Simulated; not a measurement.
Values are calculated unless marked as measured or tabulated.
Q: Code: a radial shooting solver on a logarithmic mesh with Libxc functionals. Model: non-relativistic Kohn-Sham, exchange-only LDA, spin-polarised, spherical densities, point nucleus; open shells are filled with parallel spins first (spin-orbit coupling, left out, can overturn this in heavy ions). Response by self-consistent Sternheimer equations with the Hartree and adiabatic exchange-only LDA kernel. For heavy and open-shell atoms this level of theory can miss by tens of per cent. Rank Db+, Th+, Gd+, Ag+, Cs+, Kr (NIST ground configurations) by static dipole polarisability, largest first.

A: Th+ 127.0, Gd+ 83.36, Db+ 76.19, Kr 19.23, Cs+ 17.05, Ag+ 10.75 bohr^3.

Timing: 6 timed runs behind this took 0.98 to 3.9 s of wall time each (median 2 s), on one thread (processor not recorded).
